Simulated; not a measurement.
Po XLIII, configuration [Kr] 4d6. All-electron calculation, scalar-relativistic Kohn-Sham, PBE, spin-polarised, spherical densities, finite nucleus; open shells are filled with parallel spins first (spin-orbit coupling, left out, can overturn this in heavy ions); Fermi nuclear charge, rms radius 5.5628 fm. Program: a radial shooting solver on a logarithmic mesh with Libxc functionals.

Unscreened Slater integrals over Kohn-Sham orbitals (hartree). They are taken over the spin-up orbitals.

\begin{tabular}{lr}
integral & value \\ \hline
F0(4d,4d) & 2.5198 \\
F2(4d,4d) & 1.2845 \\
F4(4d,4d) & 0.87568 \\
F0(4d,4p) & 2.5134 \\
F2(4d,4p) & 1.2875 \\
G1(4d,4p) & 1.5986 \\
G3(4d,4p) & 1.0257 \\
F0(4d,4s) & 2.5632 \\
G2(4d,4s) & 1.2790 \\
F0(4p,4p) & 2.5143 \\
F2(4p,4p) & 1.3093 \\
F0(4p,4s) & 2.5626 \\
G1(4p,4s) & 1.7264 \\
F0(4s,4s) & 2.6161 \\
\end{tabular}

Derived for the open shells (J is the average intra-shell exchange parameter used in DFT+U). 4d: Racah B = F2/49 - 5 F4/441 = 0.01629 hartree, C = 35 F4/441 = 0.06950 hartree, C/B = 4.27, F4/F2 = 0.682, J = (F2 + F4)/14 = 0.1543 hartree.

Timing: the calculation behind this took 0.19 s of wall time on one thread (processor not recorded).
